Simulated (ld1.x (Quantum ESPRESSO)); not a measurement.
**Scattering properties, ultrasoft potential for francium (Fr)**

* Element: Fr
* Generator: ld1.x (Quantum ESPRESSO) 7.5
* Type: ultrasoft
* Functional: BP86
* Relativity: fully relativistic
* Frozen core: [Xe] 4f14 5d10
* Valence charge: 9
* Reference configuration: 6s2 6p6 6d0 7s0.5 7p0.5
* Partial waves: 6s (bound): rcut 2.24, rcutus 2.64 bohr; 7s (bound): rcut 2.24, rcutus 2.64 bohr; 6p (bound): rcut 3.14, rcutus 4.38 bohr; 7p (bound): rcut 3.14, rcutus 4.38 bohr; 6d (bound, empty): rcut 4.04, rcutus 4.42 bohr; 6d channel at 1.05 Ry: rcut 4.04, rcutus 4.42 bohr
* Local potential: all-electron potential smoothed inside 2.18 bohr (lloc = -1)
* Core correction: none
* Augmentation charge: built from norm-conserving waves at rcut, not smoothed further

Open shells are filled in proportion to 2j + 1 (rel_dist='average').

The phase is arctan(r·u′/u) with u = r·R(r), unwrapped; energies in Ry, scanned from -4 to 5 Ry. A pole is an energy at which the radial function vanishes at the test radius. The pseudo phase is shifted by a multiple of π to meet the all-electron one at the reference energy, and phase errors are pseudo minus all-electron; the curves can meet again beyond the range given. Levels narrower than the energy grid can be missing from the lists of poles.

```
channel  radius (bohr)  reference energy (Ry)  poles, all-electron      poles, pseudo  unbroken range about the reference energy with phases within 0.05 rad  phase error 1 Ry above the reference energy (rad)
      s           4.78                  -0.20    -2.13, 0.46, 3.27  -2.16, 0.67, 3.64                                       not even at the reference energy                                             +0.066
   p1/2           4.78                  -0.09    -1.19, 0.96, 3.91  -1.22, 0.48, 4.38                                       not even at the reference energy                                             -0.273
   p3/2           4.78                  -0.07    -0.83, 1.24, 4.34  -0.86, 0.37, 4.33                                       not even at the reference energy                                             -0.538
   d3/2           4.78                  -0.06           0.28, 2.35        -0.63, 0.27                                       not even at the reference energy                                             +0.324
   d5/2           4.78                  -0.05           0.32, 2.42  -0.89, 0.30, 0.89                                       not even at the reference energy                                             -2.848
```

A Bessel basis up to 400 Ry misses an occupied level by 0.51 Ry, so cutoffs and ghosts were not judged. Its overlap operator is not positive definite in a basis up to 400 Ry (lowest eigenvalue p1/2 -0.89, p3/2 -0.75, d3/2 -0.87, d5/2 -0.77), so the file is unfit for use: the generalised eigenproblem breaks down once the basis is large enough, and its test numbers describe a broken file. The potential misses its own reference levels by up to 0.5 eV.

Phases in the d3/2 channel:

```
E (Ry)  all-electron  pseudo
 -4.00         1.465   4.608
 -3.76         1.462   4.605
 -3.52         1.458   4.601
 -3.28         1.454   4.598
 -3.04         1.450   4.593
 -2.80         1.444   4.588
 -2.56         1.438   4.583
 -2.32         1.431   4.577
 -2.08         1.423   4.570
 -1.84         1.413   4.562
 -1.60         1.401   4.552
 -1.36         1.386   4.541
 -1.12         1.365   4.528
 -0.88         1.334   4.522
 -0.64         1.284   2.320
 -0.40         1.175   1.119
 -0.16         0.699   0.585
  0.08        -1.260  -1.326
  0.32        -1.602  -1.599
  0.56        -1.744  -1.694
  0.80        -1.918  -1.763
  1.04        -2.449  -1.828
  1.28        -3.985  -1.933
  1.52        -4.441  -2.110
  1.76        -4.579  -2.500
  2.00        -4.649  -3.335
  2.24        -4.695  -4.014
  2.48        -4.733  -4.297
  2.72        -4.768  -4.431
  2.96        -4.808  -4.507
  3.20        -4.864  -4.556
  3.44        -4.966  -4.591
  3.68        -5.270  -4.617
  3.92        -6.782  -4.637
  4.16        -7.514  -4.653
  4.40        -7.674  -4.667
  4.64        -7.742  -4.679
  4.88        -7.782  -4.689
```

Time and hardware: the calculation behind this took 3.4 s on one thread (processor not recorded).
